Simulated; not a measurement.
Question: All-electron atom: Po4+ in [Kr] 4d10 4f14 5s2 5p5.75 5d10 6s2 6p0.25 (fractional occupations, a model configuration). Method: Dirac Kohn-Sham, PBE, spin-unpolarised, spherical densities, point nucleus; open shells fill j = l - 1/2 first; computed with a radial shooting solver on a logarithmic mesh with Libxc functionals.

Spin-orbit splittings of the eigenvalues, e(l+1/2) - e(l-1/2), with zeta = 2 splitting/(2l+1) and mean radii in bohr:

| shell | occ. | splitting (eV) | zeta (eV) | <r> j=l-1/2 | <r> j=l+1/2 |
|---|---|---|---|---|---|
| 2p | 6 | 2457 | 1638 | 0.05291 | 0.06208 |
| 3p | 6 | ? | ? | 0.1587 | 0.1754 |
| 3d | 10 | 116.5 | 46.61 | 0.1521 | 0.1571 |
| 4p | 6 | 137.0 | 91.32 | 0.3704 | 0.4052 |
| 4d | 10 | 25.55 | 10.22 | 0.4078 | 0.4188 |
| 4f | 14 | 5.983 | 1.709 | 0.4259 | 0.4318 |
| 5p | 5.75 | 27.32 | 18.21 | 0.8573 | 0.9432 |
| 5d | 10 | 3.572 | 1.429 | 1.130 | 1.165 |
| 6p | 0.25 | 4.174 | 2.783 | 2.114 | 2.308 |

Estimate the 3p splitting.

Answer: 552.1 eV (zeta = 368.0 eV).

Cost: the calculation behind this took 0.18 s of wall time on one thread (processor not recorded).
